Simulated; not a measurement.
Reaction (substitution at a C–B bond): `C=CB(C)Cl` + `N=CCN` → `C/N=C\CN` + `C=CBCl`

Gas-phase electronic energies from the program, PBE0-D4/def2-TZVP geometries. CCSD(T)/CBS adds triple-zeta CCSD(T) − MP2 to the extrapolated MP2 energy (def2 sets, frozen cores). DFT in def2-TZVPP. B3LYP here is the variant with VWN-RPA as its local correlation; programs differ in this. One conformer a species, not always the lowest.

| level | ΔE (kcal/mol) |
| --- | --- |
| B3LYP-D4 | 20.0 |
| ωB97M-V | 21.4 |
| HF/def2-TZVPP | 19.3 |
| MP2/def2-TZVPP | 21.1 |
| CCSD(T)/def2-TZVPP | 20.5 |
| MP2/def2-QZVPP | 21.2 |
| MP2/CBS(def2) | 21.3 |
| CCSD/CBS(def2) | 20.7 |

(1) What does CCSD(T)/CBS give? (Estimate.)

Largest T1 diagnostic among the species: 0.012.

Results:

(1) Computed: +20.7 kcal/mol. The listed levels differ from it by -0.7, 0.7, -1.4, 0.4, -0.2, 0.5, 0.6, 0.0 kcal/mol.

In def2-TZVPP, CCSD(T) changes the Hartree–Fock value by +1.2 kcal/mol (the triples alone add −0.0 kcal/mol) and MP2 changes it by +1.8 kcal/mol. The D4 term adds +0.7 kcal/mol with B3LYP and +0.3 kcal/mol with PBE0; it sums over pairs of atoms, weighted by their polarisabilities, and B3LYP, whose exchange is more repulsive, gets the larger term.

CCSD(T)/CBS has its own doubt, a few kJ/mol and more with outer-core shells, so smaller differences from it don't rank the levels.

Wall-clock times of runs on species here (8 to 13 atoms): PBE0-D4/def2-TZVPP single point (4 runs), 2.3 to 2.8 s each; PBE0-D4/def2-TZVP vibrational analysis (3 runs), 76 s to 2 min each. They ran on 2 to 4 threads of Arm Neoverse V1 or Arm Neoverse V2 (where recorded). Some hosts were shared, so the times are rough. The program was a development build.
